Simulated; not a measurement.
No IV, configuration [Rn] 5f13.

Calculated with a radial shooting solver on a logarithmic mesh with Libxc functionals: Dirac Kohn-Sham, PBE, spin-unpolarised, spherical densities, finite nucleus; open shells fill j = l - 1/2 first; Fermi nuclear charge, rms radius 5.9 fm (estimated from 0.836 A^(1/3) + 0.57 fm).

Energy parts (eV):
| part | energy |
|---|---|
| total | -1000235.72 |
| kinetic | 1306386.88 |
| electron-nucleus | -2655437.04 |
| Hartree | 364659.77 |
| exchange-correlation | -15845.33 |

Orbitals (lengths in bohr, moments of r in powers of bohr):
orbital  occ.  eigenvalue (eV)      <r>  small-component weight
1s1/2       2        -149498.9  0.01162                1.63e-01
2s1/2       2        -29106.81  0.04784                3.92e-02
2p1/2       2        -28220.81  0.03804                3.96e-02
2p3/2       4        -21734.83  0.04974                3.18e-02
3s1/2       2        -7599.987   0.1253                1.37e-02
3p1/2       2        -7182.499   0.1169                1.37e-02
3p3/2       4        -5648.295   0.1377                1.14e-02
3d3/2       4        -4992.219   0.1180                1.13e-02
3d5/2       6        -4702.188   0.1240                1.07e-02
4s1/2       2        -2066.888   0.2700                5.16e-03
4p1/2       2        -1870.299   0.2666                5.07e-03
4p3/2       4        -1450.128   0.3060                4.18e-03
4d3/2       4        -1140.566   0.2991                3.96e-03
4d5/2       6        -1066.867   0.3103                3.76e-03
4f5/2       6        -658.9586   0.2921                3.42e-03
4f7/2       8        -638.2431   0.2974                3.34e-03
5s1/2       2        -500.9355   0.5463                1.82e-03
5p1/2       2        -418.4444   0.5611                1.72e-03
5p3/2       4        -307.7704   0.6434                1.37e-03
5d3/2       4        -187.1353   0.6997                1.15e-03
5d5/2       6        -170.8625   0.7275                1.07e-03
6s1/2       2         -93.4259    1.196                4.46e-04
6p1/2       2         -68.2726    1.321                3.63e-04
6p3/2       4         -50.6166    1.579                2.50e-04
5f5/2       6         -37.6617   0.9939                6.09e-04
5f7/2       7         -35.1985    1.026                5.78e-04

The highest occupied level is 5f7/2 at -35.198 eV. The electron density at the nucleus is 1.449e+07 e/bohr^3.

Timing: the calculation behind this took 0.19 s of wall time on one thread (processor not recorded).
